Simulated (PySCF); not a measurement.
# Indirect couplings

Geometry:
| atom | x (Å) | y (Å) | z (Å) |
| --- | --- | --- | --- |
| C1 | 2.487 | 0.459 | 0.578 |
| O2 | 1.402 | 0.187 | -0.266 |
| C3 | 0.501 | -0.753 | 0.283 |
| C4 | -0.663 | -0.943 | -0.684 |
| C5 | -1.417 | 0.368 | -0.901 |
| C6 | -2.248 | 0.784 | 0.274 |
| O7 | -2.391 | 0.173 | 1.295 |
| H8 | 2.148 | 0.854 | 1.545 |
| H9 | 3.087 | -0.441 | 0.761 |
| H10 | 3.099 | 1.205 | 0.075 |
| H11 | 1.015 | -1.713 | 0.446 |
| H12 | 0.130 | -0.396 | 1.254 |
| H13 | -0.272 | -1.297 | -1.638 |
| H14 | -1.339 | -1.694 | -0.273 |
| H15 | -0.702 | 1.167 | -1.113 |
| H16 | -2.085 | 0.295 | -1.764 |
| H17 | -2.759 | 1.758 | 0.118 |

Indirect spin–spin couplings were computed at B3LYP/pcJ-1 (without the spin–dipole term) (PySCF) on a GFN2-xTB structure, for the isolated molecule, without vibrational or relativistic corrections. Couplings are averaged over pairs made equivalent by symmetry, fast rotation or ring inversion, so a value needn't be that of the named pair in this geometry, while other rotamers aren't included; one pair stands for each set, and the list holds a selection of those of at least 0.8 Hz over up to four bonds, among pairs with at least one C or H atom (others weren't computed).

Isotopes: 13C, 1H, 17O. Couplings to quadrupolar nuclei such as 17O and 33S are rarely resolved in practice.

| pair | bonds | J (Hz) |
| --- | --- | --- |
| C1, O2 | 1 | 22.7 |
| C1, H8 | 1 | 144.6 |
| O2, C3 | 1 | 22.6 |
| C3, C4 | 1 | 38.7 |
| C3, H11 | 1 | ? |
| C4, C5 | 1 | 35.1 |
| C4, H13 | 1 | 136.1 |
| C5, C6 | 1 | ? |
| C5, H15 | 1 | 133.7 |
| C6, O7 | 1 | 33.0 |
| C6, H17 | 1 | ? |
| C3, C5 | 2 | -2.2 |
| C4, H11 | 2 | -1.9 |
| C4, H15 | 2 | ? |
| C5, O7 | 2 | 1.2 |
| C5, H13 | 2 | ? |
| C5, H17 | 2 | ? |
| H11, H12 | 2 | -9.2 |
| H15, H16 | 2 | -21.8 |
| O2, C5 | 3 | -2.3 |
| C3, H8 | 3 | 5.9 |
| C5, H11 | 3 | 5.0 |
| C6, H13 | 3 | ? |
| O7, H15 | 3 | -2.2 |
| H11, H14 | 3 | ? |
| H13, H16 | 3 | 9.3 |

Question: Estimate the withheld couplings, with signs.

Answer: 
- 1J(C3,H11) = 146.1 Hz (bond length 1.101 Å, sp3 carbon)
- 1J(C5,C6) = 40.3 Hz (bond length 1.498 Å)
- 1J(C6,H17) = 169.8 Hz (bond length 1.110 Å, sp2 carbon)
- 2J(C4,H15) = -3.2 Hz (angle at C5 109°)
- 2J(C5,H13) = -2.9 Hz (mean over equivalent pairs that range from -4.3 to -1.6 Hz in this conformer)
- 2J(C5,H17) = 25.7 Hz (angle at C6 113°)
- 3J(C6,H13) = 6.9 Hz (mean over equivalent pairs that range from 3.9 to 9.9 Hz in this conformer)
- 3J(H11,H14) = 7.8 Hz (mean over equivalent pairs that range from 2.5 to 13.1 Hz in this conformer)

Run time: the B3LYP/pcJ-1 indirect spin-spin coupling run behind this (17 atoms in its input) took 2 min of wall time on one thread (processor not recorded).
